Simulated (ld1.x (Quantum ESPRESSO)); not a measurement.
# Building the ultrasoft potential for plutonium (PBE, scalar-relativistic).

plutonium (Pu), ultrasoft, made with ld1.x (Quantum ESPRESSO) 7.5 (PBE, scalar-relativistic). Core [Xe] 4f14 5d10, reference 5f6 6s2 6p6 6d0 7s2 7p0. Waves: 6s (bound): rcut 1.80, rcutus 2.50 bohr; 7s (bound): rcut 1.80, rcutus 2.50 bohr; 6p (bound): rcut 2.90, rcutus 3.35 bohr; 7p (bound, empty): rcut 2.90, rcutus 3.35 bohr; 6d (bound, empty): rcut 3.15, rcutus 4.35 bohr; 6d channel at 0.4 Ry: rcut 3.15, rcutus 4.35 bohr; 5f (bound): rcut 0.90, rcutus 1.15 bohr; 5f channel at 5 Ry: rcut 0.90, rcutus 1.15 bohr. Local part: all-electron potential smoothed inside 3.40 bohr (lloc = -2). Core correction: none. Augmentation charge: PSQ, radius 0.80 bohr.

All-electron outer shells of the reference configuration (PBE, scalar-relativistic, ld1.x):

| shell | level (eV) | outermost node (bohr) | outermost maximum (bohr) |
| --- | --- | --- | --- |
| 5p | -223.00 | 0.39 | 0.67 |
| 5d | -105.97 | 0.41 | 0.76 |
| 6s | -49.01 | 0.75 | 1.29 |
| 6p | -22.38 | 0.85 | 1.56 |
| 7s | -3.85 | 1.69 | 3.47 |
| 5f | -1.97 | 0.42 | 0.99 |
| 6d | -1.32 | 1.03 | 2.48 |
| 7p | -0.96 | 2.19 | 5.18 |

Task: Estimate the cutoffs (Ry, on a coarse ladder) from which the occupation-weighted sum of valence levels, in a spherical-Bessel basis at the reference potential, stays within 10 and 1 mRy of its value at 400 Ry.

Result: 110 Ry and 180 Ry.

Task: Does the potential have ghost states?

Result: No extra level below or beside the all-electron valence levels (s, p, d, f tested).

Task: Is the overlap operator S = 1 + Σ q|β⟩⟨β| positive definite (Bessel basis up to 400 Ry)?

Result: Yes: its lowest eigenvalue is 0.07 (p channel).

Task: Which valence shell sets the plane-wave cutoff?

Result: 5f: its level needs 140 Ry to come within 1 mRy, against 18 Ry for 7s.

Its largest configuration-test error is -16 meV (5f6 6s2 6p6 6d0 7s0 7p0). Test run stopped at test 3 of 7 (negative rho).

Run time: the calculation behind this took 2.5 s on one thread (processor not recorded).
